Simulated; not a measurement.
# Nudged elastic band run: CH₅BBrClO

Input:

```yaml
crystal:
  periodic: [false, false, false]
  atoms:
    - { symbol: B, position_ang: [-0.312173, 0.01788, -0.218048] }
    - { symbol: O, position_ang: [-0.355908, 0.858782, 0.864689] }
    - { symbol: H, position_ang: [-1.260369, 0.991263, 1.20736] }
    - { symbol: Cl, position_ang: [1.317928, -0.257969, -0.880565] }
    - { symbol: C, position_ang: [-1.563813, -0.67247, -0.859668] }
    - { symbol: H, position_ang: [-1.436523, -1.766888, -0.884771] }
    - { symbol: H, position_ang: [-2.511094, -0.455151, -0.342416] }
    - { symbol: H, position_ang: [-1.67818, -0.364286, -1.911967] }
    - { symbol: Br, position_ang: [1.74344, 2.736231, 2.799305] }
    - { symbol: H, position_ang: [1.003793, 1.886608, 1.87018] }
basis:
  gaussian: { orbitals: def2-mTZVP }
hamiltonian:
  xc: pbe
neb:
  order_check: false
  images: 5
  f_tol: 0.05
  max_iterations: 60
  final_atoms:
    - { symbol: B, position_ang: [-0.13974652, 0.53914658, -0.0209687] }
    - { symbol: O, position_ang: [-0.23622527, 0.19210328, 1.63911077] }
    - { symbol: H, position_ang: [-0.3650726, 1.08014107, 2.05239309] }
    - { symbol: Cl, position_ang: [1.55599894, -0.08365162, -0.42533252] }
    - { symbol: C, position_ang: [-1.34522016, -0.17656362, -0.73623165] }
    - { symbol: H, position_ang: [-1.29138212, -1.27118016, -0.62431643] }
    - { symbol: H, position_ang: [-2.31970147, 0.15960455, -0.34973228] }
    - { symbol: H, position_ang: [-1.33228383, 0.04123476, -1.81464633] }
    - { symbol: Br, position_ang: [-0.25498568, 2.58154872, 0.03673097] }
    - { symbol: H, position_ang: [0.67571971, -0.08838356, 1.88709208] }
  initial_path:
    images:
      - { positions_ang: [[-0.312173, 0.01788, -0.218048], [-0.355908, 0.858782, 0.864689], [-1.260369, 0.991263, 1.20736], [1.317928, -0.257969, -0.880565], [-1.563813, -0.67247, -0.859668], [-1.436523, -1.766888, -0.884771], [-2.511094, -0.455151, -0.342416], [-1.67818, -0.364286, -1.911967], [1.74344, 2.736231, 2.799305], [1.003793, 1.886608, 1.87018]] }
      - { positions_ang: [[-0.20308105, 0.01179529, -0.12602305], [-0.25046388, 0.65716949, 1.17602497], [-1.15642812, 0.65697089, 1.52150217], [1.42961937, -0.19561911, -0.86055786], [-1.49057557, -0.50527583, -0.82932538], [-1.58360384, -1.53791386, -0.73012691], [-2.33684426, -0.06374534, -0.43164785], [-1.48897198, -0.3329289, -1.8910445], [1.30026305, 2.57928894, 2.02807317], [0.72718728, 1.70425842, 1.78722424]] }
      - { positions_ang: [[-0.09398911, 0.00571058, -0.03399811], [-0.14501976, 0.45555698, 1.48736094], [-1.05248724, 0.32267879, 1.83564434], [1.54131075, -0.13326921, -0.84055071], [-1.41733814, -0.33808165, -0.79898276], [-1.73068468, -1.30893971, -0.57548282], [-2.16259452, 0.32766032, -0.52087969], [-1.29976396, -0.3015718, -1.87012201], [0.85708609, 2.42234688, 1.25684134], [0.45058156, 1.52190883, 1.70426847]] }
      - { positions_ang: [[0.01510284, -0.00037414, 0.05802684], [-0.03957564, 0.25394447, 1.79869691], [-0.94854636, -0.01161332, 2.14978651], [1.65300212, -0.07091932, -0.82054357], [-1.34410071, -0.17088748, -0.76864014], [-1.87776552, -1.07996557, -0.42083873], [-1.98834477, 0.71906598, -0.61011154], [-1.11055593, -0.27021469, -1.84919951], [0.41390914, 2.26540481, 0.48560951], [0.17397585, 1.33955925, 1.62131271]] }
      - { positions_ang: [[-0.03651361, 0.1794661, 0.03169499], [-0.10512552, 0.23333074, 1.74550153], [-0.75405511, 0.35230481, 2.11732203], [1.62066773, -0.07516342, -0.68880655], [-1.34447386, -0.17277952, -0.75783731], [-1.68230439, -1.14370377, -0.48866463], [-2.09879701, 0.53257884, -0.52331845], [-1.18446523, -0.16639821, -1.83768178], [0.1909442, 2.37078612, 0.33598333], [0.3412238, 0.86357832, 1.70990583]] }
      - { positions_ang: [[-0.08813007, 0.35930634, 0.00536315], [-0.17067539, 0.21271701, 1.69230615], [-0.55956385, 0.71622294, 2.08485756], [1.58833333, -0.07940752, -0.55706953], [-1.34484701, -0.17467157, -0.74703448], [-1.48684325, -1.20744196, -0.55649053], [-2.20924924, 0.3460917, -0.43652537], [-1.25837453, -0.06258173, -1.82616406], [-0.03202074, 2.47616742, 0.18635715], [0.50847175, 0.38759738, 1.79849895]] }
      - { positions_ang: [[-0.13974652, 0.53914658, -0.0209687], [-0.23622527, 0.19210328, 1.63911077], [-0.3650726, 1.08014107, 2.05239309], [1.55599894, -0.08365162, -0.42533252], [-1.34522016, -0.17656362, -0.73623165], [-1.29138212, -1.27118016, -0.62431643], [-2.31970147, 0.15960455, -0.34973228], [-1.33228383, 0.04123476, -1.81464633], [-0.25498568, 2.58154872, 0.03673097], [0.67571971, -0.08838356, 1.88709208]] }
```

Command:

```bash
$ dft run input.yaml --threads 4 --pin off --max-ram 5120MiB --backend cpu --events-out ev --progress --plain --runs-dir out
```

Output, in part (warnings, iteration lines, the closing report on the highest movable image, with atoms numbered from 0):

```
NEB end point (image 0): max|allowed force component| = 1.993e-2 eV/Å (the criterion of neb.relax_end_points is 1.000e-2)
NEB end point (image 6): max|allowed force component| = 2.044e-2 eV/Å (the criterion of neb.relax_end_points is 1.000e-2)
NEB iter   1: max|band force component| = 3.228e1 eV/Å  barrier→ = 6.6594 eV  barrier← = 6.3679 eV  Δτ_max = 0.1999 Å  (205 SCF iters)
NEB iter   2: max|band force component| = 9.405e0 eV/Å  barrier→ = 2.5059 eV  barrier← = 2.2145 eV  Δτ_max = 0.2000 Å  (183 SCF iters)
NEB iter   3: max|band force component| = 4.779e0 eV/Å  barrier→ = 1.2100 eV  barrier← = 0.9186 eV  Δτ_max = 0.2000 Å  (162 SCF iters)
NEB iter   4: max|band force component| = 2.432e0 eV/Å  barrier→ = 1.1759 eV  barrier← = 0.8844 eV  Δτ_max = 0.1969 Å  (170 SCF iters)
NEB iter   5: max|band force component| = 1.527e0 eV/Å  barrier→ = 0.8262 eV  barrier← = 0.5347 eV  Δτ_max = 0.1951 Å  (171 SCF iters)
NEB iter   6: max|band force component| = 1.647e0 eV/Å  barrier→ = 0.7751 eV  barrier← = 0.4836 eV  Δτ_max = 0.0992 Å  (151 SCF iters)
NEB iter   7: max|band force component| = 1.243e0 eV/Å  barrier→ = 0.7210 eV  barrier← = 0.4296 eV  Δτ_max = 0.1000 Å  (156 SCF iters)
NEB iter   8: max|band force component| = 1.094e0 eV/Å  barrier→ = 0.6810 eV  barrier← = 0.3895 eV  Δτ_max = 0.0997 Å  (155 SCF iters)
NEB iter   9: max|band force component| = 6.201e-1 eV/Å  barrier→ = 0.6312 eV  barrier← = 0.3397 eV  Δτ_max = 0.1985 Å  (154 SCF iters)
NEB iter  10: max|band force component| = 9.046e-1 eV/Å  barrier→ = 0.5731 eV  barrier← = 0.2816 eV  Δτ_max = 0.0984 Å  (150 SCF iters)
NEB iter  11: max|band force component| = 4.529e-1 eV/Å  barrier→ = 0.5353 eV  barrier← = 0.2438 eV  CI = image 4  Δτ_max = 0.1993 Å  (154 SCF iters)
NEB iter  12: max|band force component| = 1.325e0 eV/Å  barrier→ = 0.5960 eV  barrier← = 0.3045 eV  CI = image 4  Δτ_max = 0.1013 Å  (162 SCF iters)
NEB iter  13: max|band force component| = 7.694e-1 eV/Å  barrier→ = 0.6650 eV  barrier← = 0.3735 eV  CI = image 4  Δτ_max = 0.2000 Å  (151 SCF iters)
NEB iter  14: max|band force component| = 8.446e-1 eV/Å  barrier→ = 0.8989 eV  barrier← = 0.6074 eV  CI = image 4  Δτ_max = 0.2000 Å  (165 SCF iters)
NEB iter  15: max|band force component| = 6.791e-1 eV/Å  barrier→ = 0.9479 eV  barrier← = 0.6565 eV  CI = image 4  Δτ_max = 0.1081 Å  (161 SCF iters)
NEB iter  16: max|band force component| = 3.261e-1 eV/Å  barrier→ = 0.8932 eV  barrier← = 0.6017 eV  CI = image 4  Δτ_max = 0.1070 Å  (160 SCF iters)
NEB iter  17: max|band force component| = 2.490e-1 eV/Å  barrier→ = 0.8573 eV  barrier← = 0.5659 eV  CI = image 4  Δτ_max = 0.1346 Å  (156 SCF iters)
NEB iter  18: max|band force component| = 2.626e-1 eV/Å  barrier→ = 0.8503 eV  barrier← = 0.5588 eV  CI = image 4  Δτ_max = 0.0656 Å  (156 SCF iters)
NEB iter  19: max|band force component| = 1.411e-1 eV/Å  barrier→ = 0.8515 eV  barrier← = 0.5600 eV  CI = image 4  Δτ_max = 0.0957 Å  (159 SCF iters)
NEB iter  20: max|band force component| = 2.661e-1 eV/Å  barrier→ = 0.8622 eV  barrier← = 0.5708 eV  CI = image 4  Δτ_max = 0.0474 Å  (161 SCF iters)
NEB iter  21: max|band force component| = 2.093e-1 eV/Å  barrier→ = 0.8492 eV  barrier← = 0.5577 eV  CI = image 4  Δτ_max = 0.0474 Å  (161 SCF iters)
NEB iter  22: max|band force component| = 4.467e-2 eV/Å  barrier→ = 0.8482 eV  barrier← = 0.5567 eV  CI = image 4  Δτ_max = 0.0000 Å  (414 SCF iters)
Total energy: -86393.92642420 eV, -3174.9182361827 hartree
Atom 0 at     0.031084     0.082815     0.082128 Å, force     0.021370    -0.004566    -0.042300 eV/Å
Atom 1 at     0.021125     0.149031     1.590951 Å, force     0.011404    -0.016434     0.024298 eV/Å
Atom 2 at    -0.901638     0.073150     1.916073 Å, force    -0.000524     0.005235    -0.010157 eV/Å
Atom 3 at     1.595791    -0.464260    -0.546531 Å, force    -0.038155     0.011765     0.017532 eV/Å
Atom 4 at    -1.313481    -0.154759    -0.675391 Å, force     0.009258     0.002785     0.016075 eV/Å
Atom 5 at    -1.568343    -1.230598    -0.656650 Å, force    -0.002603    -0.003960    -0.000897 eV/Å
Atom 6 at    -2.161791     0.401694    -0.248879 Å, force     0.000715    -0.003054    -0.002617 eV/Å
Atom 7 at    -1.231398     0.126561    -1.733910 Å, force     0.002062    -0.000604     0.001303 eV/Å
Atom 8 at     0.261225     2.658394     0.379996 Å, force     0.004797    -0.004928     0.010724 eV/Å
Atom 9 at     0.214527     1.331972     1.536312 Å, force    -0.008323     0.013762    -0.013961 eV/Å
Dipole moment:    -0.576936    -0.519826     0.304690 e Å
```

The forces met the threshold. A vibrational analysis at the climbing image gives one clearly imaginary mode, 746i cm⁻¹: a first-order saddle point. The orbitals stay closed-shell, which can raise the energy where a bond breaks towards radicals; this wasn't checked here.

Final band (atoms are numbered from 1 in the order of the input):

```tsv
image	path coordinate (Å)	energy (kJ/mol)	Br9–H10 (Å)	B1–Br9 (Å)	O2–H10 (Å)
0	0.00	0.0	1.46	4.55	1.98
1	1.17	0.7	1.46	4.44	1.98
2	2.34	3.0	1.46	4.15	2.01
3	3.51	9.0	1.46	3.63	2.02
4	4.68	81.8	1.76	2.60	1.20
5	5.89	33.5	2.76	2.06	0.99
6	7.10	28.1	3.38	2.05	0.99
```

Time of the run: 2.4 min on 4 threads of Arm Neoverse V2, on a shared host, peak memory 0.2 GiB.
